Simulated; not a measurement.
Species: Zr I. Configuration: [Kr] 4d2 5s2. Method: Dirac Kohn-Sham, PBE, spin-unpolarised, spherical densities, finite nucleus; open shells fill j = l - 1/2 first; Fermi nuclear charge, rms radius 4.2694 fm; computed with a radial shooting solver on a logarithmic mesh with Libxc functionals.

Radial electron density D(r) = 4 pi r^2 rho(r):

r (bohr)  D(r) (e/bohr)
0.00663           16.69
0.008985          24.74
0.01218           34.35
0.01637           43.51
0.02219           49.73
0.03007           49.98
0.04075           45.26
0.05523           42.59
0.07426           48.93
0.1006            59.79
0.1364            58.56
0.1848            43.41
0.2505            37.46
0.3368            44.95
0.4565            39.75
0.6186            20.22
0.8384            10.10
1.136             9.202
1.54              6.198
2.07              2.731
2.806             1.345
3.803            0.7997
5.154            0.3060
6.985           0.05846
9.391          0.005005
12.73         0.0001287

D(r) has 3 maxima, at r = 0.0260, 0.115, 0.368 bohr, and minima at 0.0531, 0.235 bohr, inside which lie 2.07, 11.07 electrons.

The calculation behind this took 0.18 s of wall time on one thread (processor not recorded).
